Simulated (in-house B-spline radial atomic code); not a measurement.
# Ac8+: [Xe] 4f14 5d10 6s2 (6p1/2)1

Level of theory: Dirac-Hartree-Fock, average of the jj configuration, Fermi nucleus of rms radius 5.66974 fm; calculated with an all-electron radial atomic-structure program (B-spline basis).

Z_r = [3n² - l(l+1)]/(2<r>); Z_e = n√(-2ε); the last column is Slater's effective charge. Values are occupation-weighted means over j. An effective charge above Z reflects the relativistic contraction of the inner shells.

```csv
shell,electrons,ε (eV),<r> (bohr),Z_r,Z_e,Slater
1s,2,-107610,0.01433,104.66,88.93,88.70
2s,2,-20106,0.05943,100.96,76.88,84.85
2p,6,-17171,0.05492,91.05,71.05,84.85
3s,2,-5165.3,0.1544,87.42,58.45,77.75
3p,6,-4318.5,0.1572,79.49,53.45,77.75
3d,10,-3425.6,0.1443,72.75,47.60,67.85
4s,2,-1398.5,0.3373,71.16,40.55,61.25
4p,6,-1113.1,0.3594,63.99,36.18,61.25
4d,10,-776.49,0.3761,55.84,30.22,49.85
4f,14,-427.87,0.378,47.61,22.43,38.45
5s,2,-386.32,0.7182,52.21,26.64,31.35
5p,6,-295.94,0.8012,45.56,23.32,31.35
5d,10,-184.57,0.9445,36.53,18.42,17.85
6s,2,-131.16,1.501,35.97,18.63,13.00
6p,1,-114.41,1.623,32.66,17.40,13.00
```

The least bound orbital is 6p1/2 at -114.4 eV, and it is also the most diffuse (<r> = 1.623 bohr).

For the 1s electron the small component carries 11.8 % of the norm, the zero-frequency Breit interaction raises the level by 455 eV, self-energy by 306.4 eV, and vacuum polarisation lowers it by 72.86 eV.

Timing: the run behind this took 1.6 s of wall time on one thread (processor not recorded).
